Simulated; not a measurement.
Program: an electronic-structure code.

Input file:

```yaml
crystal:
  periodic: [false, false, false]
  atoms:
    - { symbol: B, position_ang: [-0.16304, -0.686478, -0.119363] }
    - { symbol: O, position_ang: [0.016344, -0.381761, 1.190072] }
    - { symbol: H, position_ang: [-0.809157, -0.256149, 1.656119] }
    - { symbol: O, position_ang: [0.883108, -0.900063, -0.936636] }
    - { symbol: H, position_ang: [1.718183, -0.808148, -0.480285] }
    - { symbol: F, position_ang: [-1.387115, -0.780083, -0.619049] }
    - { symbol: H, position_ang: [0.249579, 2.937438, 1.379571] }
    - { symbol: H, position_ang: [0.302698, 2.204144, 1.350271] }
basis:
  gaussian: { orbitals: "6-31G*" }
hamiltonian:
  xc: { name: BHLYP }
  dispersion: d4
neb:
  order_check: false
  images: 7
  f_tol: 0.05
  max_iterations: 8
  spring: 20.0
  final_atoms:
    - { symbol: B, position_ang: [-0.16304, -0.686478, -0.119363] }
    - { symbol: O, position_ang: [0.016344, -0.381761, 1.190072] }
    - { symbol: H, position_ang: [-0.809157, -0.256149, 1.656119] }
    - { symbol: O, position_ang: [0.883108, -0.900063, -0.936636] }
    - { symbol: H, position_ang: [1.718183, -0.808148, -0.480285] }
    - { symbol: F, position_ang: [-1.387115, -0.780083, -0.619049] }
    - { symbol: H, position_ang: [0.249579, 2.937438, 1.379571] }
    - { symbol: H, position_ang: [0.302698, 2.204144, 1.350271] }
  initial_path: idpp
```

Command:

```bash
$ dft run input.yaml --threads 1 --pin off --max-ram 2048MiB --backend cpu --events-out ev --progress --plain --runs-dir out
```

**Question.** What happens when this is run?

**Answer.** The program refused the input.

```
Error: invalid value for `neb.final_atoms`: is identical to crystal.atoms — the two endpoints must differ for a path to exist
```

The BHLYP-D4/6-31G* path search behind this (8 atoms in its input) lasted 0.03 s of wall time on one thread of Arm Neoverse V2. The host was shared, so the time is rough. The program was a development build.
